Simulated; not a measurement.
Stepwise reaction of `CB(C)N=C=O` with hydrogen chloride, as a gas-phase model of exchange steps in deposition or etching. ΔE in kJ/mol; ΔG adds harmonic PBE0-D4 terms to CCSD(T)/CBS, at 1 bar.

Program: an electronic-structure code. Geometries: PBE0-D4/def2-TZVP. ΔE: electronic, gas phase. CBS: MP2 limit from def2 TZ/QZ plus the TZ coupled-cluster correction, frozen cores. This one scheme is used for every species. Functionals use def2-TZVPP. B3LYP here is the variant with VWN-RPA as its local correlation; programs differ in this. One conformer a species, not always the lowest.

```json
{"step": "1", "reaction": "`CB(C)N=C=O` + HCl → `CB(Cl)N=C=O` + CH₄", "PBE-D4": "-93.6", "B3LYP-D4": "-94.3", "ωB97M-V": "-92.7", "CCSD(T)/CBS": "-90.7", "ΔG(500 K)": "-79.6"}
{"step": "2", "reaction": "`CB(Cl)N=C=O` + HCl → `O=C=NB(Cl)Cl` + CH₄", "PBE-D4": "-73.9", "B3LYP-D4": "-73.3", "ωB97M-V": "-70.6", "CCSD(T)/CBS": "-68.6", "ΔG(500 K)": "-53.3"}
```

(1) By hand: ΔE of the 2 steps together at CCSD(T)/CBS.

Results:

(1) (-90.7) + (-68.6) = -159.3 kJ/mol, or -79.7 kJ/mol a step.

In ΔE each step is higher than the one before. All are downhill at CCSD(T)/CBS. ΔG lies between -79.6 and -53.3 kJ/mol a step. PBE-D4 differs from CCSD(T)/CBS by -5.3 to -2.9 kJ/mol a step. Only this route is followed, and other bonds may react first. Isolated molecules leave out the surface, adducts and barriers. Largest T1 diagnostic: 0.015.

Wall times of runs on species here (2 to 12 atoms): PBE-D4/def2-TZVPP single point (5 runs), 0.25 to 2.2 s each; PBE0-D4/def2-TZVP vibrational analysis (5 runs), 1.5 s to 2.4 min each. They ran on 2 to 4 threads of Arm Neoverse V1 or Arm Neoverse V2 (where recorded). Some hosts were shared, so the times are rough. The program was a development build.
